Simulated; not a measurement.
The same path of C₂H₈BFO (13 atoms, charge 0, multiplicity 1) was run twice with different band settings. Lost on the way: B1–H2, O8–H13. Made: H2–H13.

Computed with RKS B3LYP-D4/6-31G* in the program.

Relaxed end points:

```xyz
13
Properties=species:S:1:pos:R:3
B -0.445 -0.253 0.546
H -1.172 -0.925 1.242
F 0.886 -0.618 0.601
C -0.981 0.293 -0.845
H -1.108 -0.552 -1.536
H -1.961 0.779 -0.754
H -0.294 0.994 -1.338
O -0.435 1.198 1.620
C 0.645 2.132 1.389
H 1.606 1.610 1.385
H 0.459 2.570 0.409
H 0.617 2.911 2.156
H -0.339 0.817 2.509
```

```xyz
13
Properties=species:S:1:pos:R:3
B 0.157 0.636 -0.257
H -1.874 -0.034 3.069
F 1.442 0.327 -0.518
C -0.989 0.022 -1.135
H -0.992 -1.073 -1.051
H -1.977 0.390 -0.847
H -0.828 0.245 -2.197
O -0.127 1.472 0.770
C 0.878 2.049 1.602
H 1.877 1.687 1.344
H 0.843 3.138 1.489
H 0.652 1.795 2.642
H -1.584 0.302 2.472
```

Common settings: movable images 7; climbing image yes; optimiser quadratic models (default); start path through a guess of the saddle point; force threshold 0.05 eV/Å; end points relaxed.

| run | spring | iteration limit |
| --- | --- | --- |
| 1 | 5.0 eV/Å² | 32 |
| 2 | 0.1 eV/Å² | 54 |

(1) What does each run give, and how far can it be trusted?

## Answers

(1) Run 1: converged after 23 iterations, highest image 1.095 eV above the first end. Neighbouring images differ by up to 2.1 eV, so the band resolves the path poorly. A vibrational analysis at the climbing image gives one clearly imaginary mode, 1478i cm⁻¹: a first-order saddle point.
Run 2: converged after 23 iterations, highest image 1.095 eV above the first end. Neighbouring images differ by up to 2.1 eV, so the band resolves the path poorly. Another band between the same ends (7 images) ends at a top of the same energy, where a vibrational analysis finds 1 clearly imaginary mode.
The orbitals stay closed-shell, which can raise the energy where a bond breaks towards radicals; this wasn't checked here.

Wall times: B3LYP-D4/6-31G* relaxation (2 runs, 13 atoms), 2.6 to 4.5 min each; B3LYP-D4/6-31G* vibrational analysis, 4.9 min; B3LYP-D4/6-31G* path search (2 runs, 13 atoms), 12 to 13 min each. They ran on 2 threads of Intel Xeon at 2.5 GHz (Skylake/Cascade Lake). Launch command: `dft run input.yaml --threads 2 --pin off --max-ram 3072MiB --backend cpu --events-out ev --progress --plain --runs-dir out`. The times give a sense of scale, and aren't a controlled comparison. The hosts were shared, and the program was a development build.
